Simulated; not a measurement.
Gas-phase reaction R1 + R2 → P1 + P2, each structure at its B3LYP-D3(BJ)/def2-SVP stationary point, reached from a drawn start (curvature not checked).
P1: C8H8 (SMILES C=Cc1ccccc1), charge 0, multiplicity 1.
R1: C2H4 (SMILES C=C), charge 0, multiplicity 1.
R2: C6H6 (SMILES c1ccccc1), charge 0, multiplicity 1.
P2, H2 (SMILES [H][H]) (charge 0, multiplicity 1, Z-matrix in Å and degrees):
```
H
H 1 0.7609
```

P less R. No zero-point or thermal terms. One arrangement of each flexible species, with no search for the lowest.

Cores are frozen in the correlated methods. CBS(a, b) extrapolates the correlation energy as X⁻³ and adds the Hartree–Fock energy of set b.

Programs: an electronic-structure code (Gaussian orbitals). Each number belongs to the level named beside it.

Problem. What is the computed reaction energy (MP2/CBS(cc-pVTZ, cc-pVQZ) + ΔCCSD(T)/cc-pVDZ)?

Solution. 7.3 kcal/mol

Problem. What reaction energy does wB97X-V/def2-TZVPP give?

Solution. 8.4 kcal/mol

Problem. What is the computed reaction energy (SCS-MP2/cc-pVDZ)?

Solution. 7.1 kcal/mol

The program is an electronic-structure code.
